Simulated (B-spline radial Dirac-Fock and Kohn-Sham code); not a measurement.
Bk⁵⁺: non-radiative channels of the 2s vacancy

System: berkelium as Bk⁵⁺, [Rn] 5f6.

Model: one-electron (LDA, Dirac) transition rates at Dirac-Fock energies. Program: a radial B-spline solver. Kinetic energies are configuration averages from the vacuum level; the two-hole energies are estimated from single-hole states.

```csv
transition,kinetic energy (eV),width (meV),share (%)
L1-L2N7,273.1,265,1.9
L1-L3M3,641.3,426,3.1
L1-L3M4,1248.0,3400,24.6
L1-L3M5,1486.8,4060,29.4
L1-L3N4,4737.2,550,4.0
L1-L3N5,4797.4,640,4.6
L1-L3N6,5192.3,338,2.5
L1-L3N7,5208.3,401,2.9
L1-M1M3,13565.7,253,1.8
L1-M4M5,16592.4,281,2.0
```

Coster-Kronig rates are the weakest part of this model and often come out 1.5 to 2.5 times too large. The listed channels hold 77 % of the non-radiative rate. Summed by principal shells, of 13.8 eV in all: LLM 57.1 %, LLN 20.7 %, LMM 10.3 %, LLO 4.8 %, LMN 4.6 %, LMO 1.0 %.

Values without a named source are computed, but for edge energies of neutral atoms, which are taken from tables.
